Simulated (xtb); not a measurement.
C₆H₁₃O₃, doublet, at a GFN2-xTB geometry. Base run: GFN2-xTB (xtb 6.7.1).

Geometry (Å):
```xyz
22

C      3.9546     0.5401    -0.8143
O      3.2979    -0.5727    -0.3807
C      1.8971    -0.5173    -0.4210
C      1.3418     0.3962     0.6925
O     -0.0329     0.6474     0.5751
C     -0.8661    -0.4117     0.9938
C     -2.3179     0.0056     0.7891
O     -2.6970    -0.2967    -0.5315
C     -3.9834     0.1641    -0.8520
H      5.0207     0.4302    -0.8092
H      3.4679     1.1896    -1.5217
H      1.5428    -0.1382    -1.3892
H      1.5539    -1.5462    -0.2883
H      1.5825    -0.0366     1.6745
H      1.8317     1.3712     0.6080
H     -0.6820    -0.6303     2.0568
H     -0.6835    -1.3191     0.4059
H     -2.4059     1.0849     0.9785
H     -2.9668    -0.5315     1.4992
H     -4.0499     1.2555    -0.7631
H     -4.1707    -0.1284    -1.8829
H     -4.7422    -0.2879    -0.1999
```
Charge 0, spin multiplicity 2.
All else is at xtb's defaults.
Base energy -31.56661 Eh.

Variants of this job, named by their change:

```
change                         ΔE vs base (kcal/mol)  SCF cycles  dipole (D)
-----------------------------  ---------------------  ----------  ----------
base                                           0.000          10        2.11
charge = 0; multiplicity = 6                   533.9          12        4.11
charge = -1; multiplicity = 1                  -76.4          11           -
charge = 1; multiplicity = 1                   267.0          26           -
charge = 2; multiplicity = 2                   661.3          17           -
charge = 1; multiplicity = 3                   311.5          19           -
charge = 0; multiplicity = 4                   257.3          17        3.68
```

All states are at the same geometry, so the differences are vertical. In GFN-xTB differences between charges lack an empirical shift and aren't ionisation energies, and spin states lack spin polarisation.
